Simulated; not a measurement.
Values are calculated unless marked as measured or tabulated.
Task: Coulomb parameter of the 5f shell of the neptunium ion Np3+ in the model configuration [Rn] 5f3 7s1, as a second difference U = [E(n + 0.5) + E(n - 0.5) - 2 E(n)] / (0.5)^2 with all orbitals relaxed. "Bare": the charge of the atom changes with n. "Screened": the 7s shell takes up the change at fixed total charge, which measures U(5f,5f) + U(7s,7s) - 2 U(5f,7s). Level of theory: Dirac Kohn-Sham, PBEsol, spin-unpolarised, spherical densities, finite nucleus; open shells are shared between the two j in proportion to 2j + 1; Fermi nuclear charge, rms radius 5.7436 fm (a radial shooting solver on a logarithmic mesh with Libxc functionals). Estimate both.

Result: U(bare) = 14.295 eV, U(screened by 7s) = 3.808 eV.

Cost: 5 timed runs behind this took 0.19 s of wall time each, on one thread (processor not recorded).
